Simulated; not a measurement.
Species: Ni V. Configuration: [Ar] 3d6.

Method: scalar-relativistic Kohn-Sham, BLYP, spin-polarised, spherical densities, point nucleus; open shells are filled with parallel spins first; computed with a radial shooting solver on a logarithmic mesh with Libxc functionals.

Energy parts (eV):
part                      energy
total                 -41268.539
kinetic                41848.282
electron-nucleus      -97535.107
Hartree                16103.964
exchange-correlation   -1685.679

Orbitals (lengths in bohr, moments of r in powers of bohr; <r^-3> diverges for s and p1/2):
| orbital | occ. | eigenvalue (eV) | <r^-3> |
|---|---|---|---|
| 1s up | 1 | -8278.376 | - |
| 1s down | 1 | -8278.378 | - |
| 2s up | 1 | -1047.686 | - |
| 2s down | 1 | -1045.059 | - |
| 2p up | 3 | -910.3895 | 623.5 |
| 2p down | 3 | -908.4003 | 625.6 |
| 3s up | 1 | -174.8883 | - |
| 3s down | 1 | -169.6168 | - |
| 3p up | 3 | -134.7862 | 84.24 |
| 3p down | 3 | -129.6335 | 82.68 |
| 3d up | 5 | -70.3945 | 8.681 |
| 3d down | 1 | -65.4435 | 8.383 |
| 4s up | 0 | -47.6451 | - |
| 4s down | 0 | -46.3451 | - |
| 4p up | 0 | -38.2888 | 11.41 |
| 4p down | 0 | -37.3094 | 10.64 |

The highest occupied level is 3d down at -65.444 eV. Spin moment in Bohr magnetons: 4. Summed over all electrons, <r^2> = 10.98 bohr^2, which gives a Langevin (diamagnetic) susceptibility term of -8.7 x 10^-6 cm^3/mol. For comparison, the ionisation energy in NIST's Atomic Spectra Database is 76.1 eV (semi-empirical). In exact Kohn-Sham theory the highest level is minus the ionisation energy, but local and semilocal functionals leave it too shallow, through self-interaction and a potential that decays too fast; potentials with the right tail come closer. The density falls to 0.001 e/bohr^3 at r = 2.46 bohr.

Time and hardware: the calculation behind this took 0.16 s of wall time on one thread (processor not recorded).
